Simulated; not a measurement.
Results of a calculation; reference values are marked as such.
Question: Ionisation of Md, [Rn] 5f13 7s2, to Md+, [Rn] 5f13 7s1, under several functionals. Dirac Kohn-Sham, spin-unpolarised, spherical densities, finite nucleus; open shells fill j = l - 1/2 first; a radial shooting solver on a logarithmic mesh with Libxc functionals. Known Delta-SCF values: OLYP 6.417 eV; LDA (Slater exchange, Perdew-Zunger correlation) 7.091 eV; BLYP 6.815 eV. What does PW91 give, and what is its highest occupied eigenvalue?

Answer: 6.858 eV by Delta-SCF; the 7s1/2 eigenvalue is -4.140 eV. NIST: 6.6 eV (semi-empirical).

Beside tabulated values, note that spin-unpolarised runs miss the spin-polarisation part of the exchange energy of open shells.

Timing: 14 timed runs behind this needed 0.26 to 0.28 s of wall time each (median 0.28 s), on one thread of Arm Neoverse N1. The hosts were shared with other jobs.
